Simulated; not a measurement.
Results of a calculation; reference values are marked as such.
Task: Orbital eigenvalues (eV) of the mendelevium ion Md85+, [Ne] 3s2 3p4, of relativity; Dirac values are averaged over j with weights 2j + 1. Spin-unpolarised spherical Kohn-Sham, PBE, point nucleus unless stated (finite: rms radius 5.8921 fm), a radial shooting solver on a logarithmic mesh with Libxc functionals. A level marked "c x" has the speed of light scaled by that factor and shares open shells by 2j + 1; other Dirac levels either fill j = l - 1/2 first or share by 2j + 1.

| shell | non-rel. |
|---|---|
| 1s | -129990 |
| 2s | -29263 |
| 2p | -28726 |
| 3s | -12225 |
| 3p | -12014 |
| 3d (empty) | -11691 |
| 4s (empty) | -6664.5 |

Give the values at the level "Dirac, 2j+1 shares, finite nucleus".

Result: 
shell       Dirac, 2j+1 shares, finite nucleus  change of magnitude (%)
1s                                     -154190                   +18.61
2s                                      -36356                   +24.24
2p                                      -31398                    +9.30
3s                                      -14436                   +18.09
3p                                      -13007                    +8.27
3d (empty)                              -11871                    +1.54
4s (empty)                             -7594.2                   +13.95

Cost: two timed runs behind this needed 0.08 s of wall time each, on one thread of Arm Neoverse N1. The hosts were shared with other jobs, which can slow a run.
